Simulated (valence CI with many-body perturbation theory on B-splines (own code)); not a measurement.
Es⁸⁵⁺ in brief

Calculated by relativistic CI+MBPT: four valence electrons over a frozen Dirac-Fock core [Ne], radial functions for each j: 11 s, 11 p, 10 d, 8 f, 5 g, 2 h, with the one-electron correlation potential Σ1 (screened to all orders), the two-electron term Σ2, the three-electron term Σ3, Breit, model QED; selected single and double excitations, second order for the rest, scaled by the run's own slope (own B-spline code, finite nucleus).

No measured spectrum was set against this ion. As an estimate, large intervals hold to a few tenths of a per cent, small ones and those within an open d or f shell to about a per cent. Among the levels kept, up to 610 cm⁻¹ of a level comes from second order outside the variational space, and about a tenth of that is noise between levels of different J, which matters for small intervals.

Levels are named by their leading jj configuration (3d3/2^4 stands for four electrons in 3d with j = 3/2), which in mixed levels can hold well under half, so a name can repeat and another be missing.

Rates and lifetimes use the calculated energies. Strong lines usually hold to 10 to 20 %, long lifetimes can be off by a factor of two.

**Question.** What is the ground level?

**Answer.** (3s^2 3p1/2^2) J=0, composition 67 % 3s²3p² ³P + 32 % 3s²3p² ¹S.

**Question.** What is the ionisation energy?

**Answer.** 13814 eV; NIST lists 13810 ± 220 eV (theoretical).

**Question.** How well does LS coupling describe the low levels?

**Answer.** Among the lowest 20 levels the leading LS term, summed over configurations, holds 58 % on average. For single configurations the figures are 54 % in LS and 91 % in jj coupling. Terms mix most in the J = 2 level at 19909 × 10³ cm⁻¹, where the leading one holds 26 %.

**Question.** Where does the other parity begin?

**Answer.** At (3s 3p1/2^2 3p3/2) J=2, 14418 × 10³ cm⁻¹.

**Question.** Name the longest-lived excited levels whose lifetime is computed, and their main decay.

**Answer.** (3s^2 3p1/2 3p3/2) J=2 at 12268 × 10³ cm⁻¹ lives 713 ps, mostly by E2 to (3s^2 3p1/2^2) J=0.

The run behind this took 1.8 min of wall time on one thread of Arm Neoverse V1. The host was shared with other jobs.
